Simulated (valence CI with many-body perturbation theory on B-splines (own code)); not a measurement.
Level structure of Og53+

Calculated by relativistic CI+MBPT: five valence electrons over a frozen Dirac-Fock core [Kr] 4d10 4f14, radial functions for each j: 9 s, 9 p, 8 d, 6 f, 3 g, 1 h, with the one-electron correlation potential Σ1 (screened to all orders), the two-electron term Σ2, the three-electron term Σ3, Breit, model QED; selected single and double excitations, second order for the rest, scaled by the run's own slope (own B-spline code, finite nucleus).

No measured spectrum was set against this ion. As an estimate, large intervals hold to a few tenths of a per cent, small ones and those within an open d or f shell to about a per cent. The list stops below the first excitations out of the core. The start configuration was taken from a lighter ion of the sequence.

Levels 1 to 6 of 6, with energies above the lowest level, (5s^2 5p1/2^2 5p3/2) J=3/2. "Leading %" is the weight of the configuration and term that name the level; weights of strongly mixed levels are sums over their largest components and can fall short, so below about 35 % the name and the second component can differ from the true leading terms, or belong to a minority configuration. In the jj column 3d3/2^4 stands for four electrons in 3d with j = 3/2.

```tsv
No.	Configuration	Term	J	E (× 10³ cm⁻¹)	Leading %	g	Leading jj	Second component
1	5s2.5p3	2P°	3/2	0.00	49	1.334	5s^2 5p1/2^2 5p3/2 (100 %)	28 % 5s2.5p3 2D°
2	5s2.5p2.5d	2D	3/2	1535.0	43	0.790	5s^2 5p1/2^2 5d3/2 (100 %)	32 % 5s2.5p2.5d 4F
3	5s2.5p2.5d	2D	5/2	2084.3	36	1.197	5s^2 5p1/2^2 5d5/2 (100 %)	18 % 5s2.5p2.5d 4D
4	5s2.5p3	4S°	3/2	3083.2	55	1.462	5s^2 5p1/2 5p3/2^2 (100 %)	44 % 5s2.5p3 2D°
5	5s2.5p3	2D°	5/2	3118.9	100	1.194	5s^2 5p1/2 5p3/2^2 (100 %)	
6	5s2.5p3	2P°	1/2	3174.1	100	0.656	5s^2 5p1/2 5p3/2^2 (100 %)
```

The ionisation energy to 5s2.5p2 3P_0 of the next ion comes out as 2426.3 eV. All 6 levels together are meant to be complete up to 3389.4 × 10³ cm⁻¹.

Time and hardware: the calculation behind this took 80 s on one thread of Arm Neoverse V2. The host was shared, so the time is rough.
